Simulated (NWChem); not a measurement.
```tsv
	SMILES	formula	geometry optimised at
A	C[SiH2]O	CH6OSi	PBE0/def2-SVP
B	S([Se]N)C	CH5NSSe	PBE0/def2-SVP
C	O[Se]O[SiH3]	SiH4SeO2	PBE0/def2-SVP
D	C[S][Be][SH]	CH4BeS2	PBE0/def2-SVP
```

Problem. Rank by lowest singlet excitation energy, lowest first, as NWChem gives it at CAM-B3LYP/def2-SVPD, TDA. Flexible species stand in one conformer each, which need not be the lowest.

Solution. C (3.75 eV), B (4.48 eV), D (4.99 eV), A (7.29 eV)
